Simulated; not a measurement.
Reactions of C$_{2}$H$_{5}$BOSi (`BO[SiH2]C#C`).

Program: an electronic-structure code. Geometries: PBE0-D4/def2-TZVP. ΔE: electronic, gas phase. CCSD(T)/CBS adds triple-zeta CCSD(T) − MP2 to the extrapolated MP2 energy (def2 sets, frozen cores). This one scheme is used for every species. Functionals use def2-TZVPP. Elements past krypton have def2 core potentials. For Br, Ga, Ge, In outer-core shells are correlated without core-valence functions, which leaves a few kJ/mol of doubt a bond. Scalar relativity is left out up to krypton. Each species was taken in one conformer, which may not be the lowest. Close contacts that the SMILES don't draw, and that count in the energies: H···Al 2.02 Å in `B[NH][Al]([F])[SH]`; B···O 1.72 Å in `BOC(B)O`.

```json
{"reaction": "`BO[SiH2]C#C` + `F[SiH2][GeH3]` → `BO[SiH2][GeH3]` + `C#C[SiH2]F`", "CCSD(T)/CBS(def2) (kcal/mol)": "-1.0"}
{"reaction": "`BO[SiH2]C#C` + `[SiH3][BH][AlH][SiH3]` → `C#C[SiH2][AlH][SiH3]` + `BOB[SiH3]`", "CCSD(T)/CBS(def2) (kcal/mol)": "?"}
{"reaction": "`BO[SiH2]C#C` + `[NH2][GaH2]` → `B[NH][GaH2]` + `C#C[SiH2]O`", "CCSD(T)/CBS(def2) (kcal/mol)": "?"}
{"reaction": "`BO[SiH2]C#C` + `O[SiH3]` → `C#CO[SiH3]` + `BO[SiH3]`", "CCSD(T)/CBS(def2) (kcal/mol)": "33.0"}
{"reaction": "`BO[SiH2]C#C` → `BC1=C[SiH2]O1`", "CCSD(T)/CBS(def2) (kcal/mol)": "35.3"}
{"reaction": "`BO[SiH2]C#C` + `[F][GeH2][SiH2]S` → `C#C[SiH2]S` + `BO[SiH2][GeH2][F]`", "CCSD(T)/CBS(def2) (kcal/mol)": "2.5"}
{"reaction": "`BO[SiH2]C#C` + `[NH2][Al]([F])[SH]` → `B[NH][Al]([F])[SH]` + `C#C[SiH2]O`", "CCSD(T)/CBS(def2) (kcal/mol)": "3.0"}
{"reaction": "`BO[SiH2]C#C` + `BC(O)[SiH2]C` → `C#C[SiH2][SiH2]C` + `BOC(B)O`", "CCSD(T)/CBS(def2) (kcal/mol)": "39.5"}
{"reaction": "`BO[SiH2]C#C` + CH₃SH → `BO[SiH2]SC` + `C#C`", "CCSD(T)/CBS(def2) (kcal/mol)": "-6.2"}
{"reaction": "`BO[SiH2]C#C` + `[Cl][In]([Cl])[Br]` → `BO[SiH2]Br` + `C#[C][In]([Cl])[Cl]`", "CCSD(T)/CBS(def2) (kcal/mol)": "?"}
```

Question: Fill in the missing values. (Estimate.)

Answer: The calculation gave: `BO[SiH2]C#C` + `[SiH3][BH][AlH][SiH3]` → `C#C[SiH2][AlH][SiH3]` + `BOB[SiH3]`: -11.9 kcal/mol; `BO[SiH2]C#C` + `[NH2][GaH2]` → `B[NH][GaH2]` + `C#C[SiH2]O`: +0.9 kcal/mol; `BO[SiH2]C#C` + `[Cl][In]([Cl])[Br]` → `BO[SiH2]Br` + `C#[C][In]([Cl])[Cl]`: +9.8 kcal/mol.

Largest T1 diagnostic: 0.015, for `C#C[SiH2][AlH][SiH3]`.

Wall times of runs on species here (4 to 14 atoms): PBE0-D4/def2-TZVPP single point (28 runs), 0.35 to 6 s each; PBE0-D4/def2-TZVP relaxation (28 runs), 2.3 s to 3.1 min each; CCSD(T)/def2-TZVPP single point (28 runs), 1.1 s to 6.1 min each; PBE0-D4/def2-TZVP vibrational analysis (21 runs), 6 s to 4.4 min each. They ran on 2 to 4 threads of various AMD EPYC, Arm Neoverse and Intel Xeon processors (where recorded). Some hosts were shared with other jobs. The program was a development build.
